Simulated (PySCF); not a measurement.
Excitations are Tamm–Dancoff values on a coarser integration grid. The basis has no diffuse functions, so Rydberg states are missing or too high.

## H4O2Si2 (charge 0, multiplicity 1)

Level of theory: PySCF with r2SCAN-D4/def2-TZVP. The structure is cyclodisiloxane, O1[SiH2]O[SiH2]1, with its four-membered ring intact; Si2–Si4 below is the short contact across the ring, not a new bond.

```json
{
 "HOMO": "-7.62 eV",
 "dipole_moment": "0.00 D",
 "LUMO": "-1.13 eV",
 "HOMO–LUMO gap": "6.49 eV",
 "S1 excitation (TDA)": "6.50 eV",
 "S1 oscillator strength": "0.000",
 "T1 excitation (TDA)": "6.16 eV",
 "S1–T1 gap (TDA)": "0.34 eV",
 "vertical ionisation energy (Delta-SCF)": "10.49 eV",
 "total_energy": "-731.9482 Ha",
 "cost": "about 5 core-minutes (a rough figure)"
}
```

Distances (Å): O1–Si2 1.676, O1–Si4 1.676, Si2–O3 1.676, Si2–Si4 2.364, Si2–H5 1.479, Si2–H6 1.479, O3–Si4 1.676, Si4–H7 1.479, Si4–H8 1.479. Angles (°): Si2–O1–Si4 89.7, O1–Si2–O3 90.3, O1–Si2–Si4 45.2, O1–Si2–H5 113.6, O1–Si2–H6 113.5, O3–Si2–Si4 45.2, O3–Si2–H5 113.6, O3–Si2–H6 113.5, Si4–Si2–H5 124.5, Si4–Si2–H6 124.5, H5–Si2–H6 111.0, Si2–O3–Si4 89.7, O1–Si4–Si2 45.2, O1–Si4–O3 90.3, O1–Si4–H7 113.6, O1–Si4–H8 113.5, Si2–Si4–O3 45.2, Si2–Si4–H7 124.5, Si2–Si4–H8 124.5, O3–Si4–H7 113.6, O3–Si4–H8 113.5, H7–Si4–H8 111.0.
